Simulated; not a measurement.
Computed with an electronic-structure code on PBE0-D4/def2-TZVP structures; ΔE is electronic, products minus reactants. CBS: MP2 limit from def2 TZ/QZ plus the TZ coupled-cluster correction, frozen cores. This one scheme is used for every species. For Ge outer-core shells are correlated without core-valence functions, which leaves a few kJ/mol of doubt a bond. Scalar relativity is left out up to krypton. One conformer a species, not always the lowest.

Consider the formal exchange of groups at the Si–P bond: `C[SiH2]P` + `[F][GeH3]` → `C[SiH2][GeH2][F]` + PH₃.

| species | CCSD(T)/CBS(def2) energy (Eh) |
| --- | --- |
| `C[SiH2]P` | -672.28696 |
| `[F][GeH3]` | -2177.72589 |
| `C[SiH2][GeH2][F]` | -2507.28809 |
| PH₃ | -342.72256 |

(1) Work out ΔE.

Largest T1 diagnostic among the species: 0.013.

## Answers

(1) ΔE = (-2507.28809) + (-342.72256) − (-672.28696) − (-2177.72589) = 0.00220 Eh = +1.4 kcal/mol.

Leaving LDA and LC-ωPBE aside and taking each functional with its dispersion term where it has one, the values, not all of them listed here, spread over 2.6 kcal/mol, from BLYP-D4 to B97M-V. From BLYP to BHLYP (50 % exact exchange), in def2-TZVPP and without D4, ΔE moves by +1.3 kcal/mol.

Wall times of runs on species here (4 to 11 atoms): BLYP-D4/def2-TZVPP single point (4 runs), 0.6 to 2.5 s each; PBE0-D4/def2-TZVP vibrational analysis (4 runs), 8.5 s to 2.4 min each. They ran on 2 to 4 threads of Arm Neoverse V1 (where recorded). Some hosts were shared, and the program was a development build.
